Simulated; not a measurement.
Values are calculated unless marked as measured or tabulated.
Problem. Th88+, configuration [He]. Code: a radial shooting solver on a logarithmic mesh with Libxc functionals. Model: Dirac Kohn-Sham, PBE, spin-unpolarised, spherical densities, finite nucleus; Fermi nuclear charge, rms radius 5.7848 fm. Some entries of the table are withheld. Estimate them.

orbital  occ.  eigenvalue (hartree)  <r> (bohr)  r(max) (bohr)
1s1/2       2             -4518.632     0.01404       0.008430
2s1/2       0                   (1)     0.05589        0.04874
2p1/2       0             -1145.614         (2)            (3)
2p3/2       0             -1002.511         (4)            (5)

Solution. 
(1) 2s1/2 eigenvalue (hartree): -1152.133
(2) 2p1/2 <r> (bohr): 0.04487
(3) 2p1/2 r(max) (bohr): 0.03454
(4) 2p3/2 <r> (bohr): 0.05397
(5) 2p3/2 r(max) (bohr): 0.04266

The run behind this took 0.02 s (wall time) on one thread (processor not recorded).
